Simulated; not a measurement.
Compare A (`CCBNC`) with its isomer B (`CCCBN`).

Calculated with an electronic-structure code (gas phase, PBE0-D4/def2-TZVP geometries, no zero-point term in ΔE). CBS: MP2 limit from def2 TZ/QZ plus the TZ coupled-cluster correction, frozen cores. Functionals use def2-TZVPP. B3LYP here is the variant with VWN-RPA as its local correlation; programs differ in this. Each species was taken in one conformer, which may not be the lowest.

A:

Z-matrix (Å, degrees):
```
C
C 1 1.523
H 1 1.095 2 111.5
H 1 1.095 2 111.5 3 120.1
H 1 1.093 2 112.2 3 -120.0
B 2 1.573 1 117.0 3 -59.9
H 2 1.098 1 110.0 3 176.9
H 2 1.099 1 110.0 3 63.2
N 6 1.389 2 122.0 1 0.4
H 6 1.204 2 120.8 1 -179.7
C 9 1.443 6 127.1 2 179.9
H 9 1.009 6 119.0 2 -0.0
H 11 1.090 9 109.0 6 0.3
H 11 1.095 9 111.7 6 119.8
H 11 1.095 9 111.7 6 -119.2
```

B:

Z-matrix (Å, degrees):
```
C
C 1 1.520
H 1 1.092 2 111.5
H 1 1.094 2 110.8 3 119.7
H 1 1.093 2 111.4 3 -120.5
C 2 1.533 1 113.4 3 -59.4
H 2 1.095 1 108.9 3 178.5
H 2 1.096 1 109.4 3 63.4
B 6 1.574 2 115.3 1 69.2
H 6 1.097 2 109.7 1 -165.6
H 6 1.101 2 108.1 1 -51.1
N 9 1.392 6 121.3 2 138.6
H 9 1.202 6 122.1 2 -41.9
H 12 1.007 9 123.1 6 -0.7
H 12 1.005 9 123.2 6 178.6
```

(1) Which isomer does CCSD(T)/CBS put lower? Give the gap. (Estimate.)

(2) Give E(B) − E(A) in kJ/mol with ωB97M-V, CCSD(T)/def2-TZVPP, PBE0-D4, B3LYP, MP2/def2-TZVPP, B3LYP-D4, CCSD/def2-TZVPP. (Best estimate.)

Largest T1 diagnostic: 0.011.

Answers

(1) The calculation gave: B, by 25.9 kJ/mol.

(2) The calculation gave: ωB97M-V -25.3, CCSD(T)/def2-TZVPP -25.0, PBE0-D4 -23.5, B3LYP -21.3, MP2/def2-TZVPP -27.3, B3LYP-D4 -21.7, CCSD/def2-TZVPP -25.3. None reverses the order clearly.

Wall times of runs on species here (15 atoms): PBE0-D4/def2-TZVPP single point (2 runs), 2.5 to 3.1 s each; B3LYP-D4/def2-TZVPP single point (2 runs), 4.1 to 5.5 s each; wB97M-V/def2-TZVPP single point (2 runs), 10 to 13 s each; PBE0-D4/def2-TZVP relaxation (2 runs), 23 to 37 s each; CCSD(T)/def2-TZVPP single point (2 runs), 10 to 14 min each. They ran on 4 threads of Arm Neoverse V1 or Arm Neoverse V2. The hosts were shared, and the program was a development build.
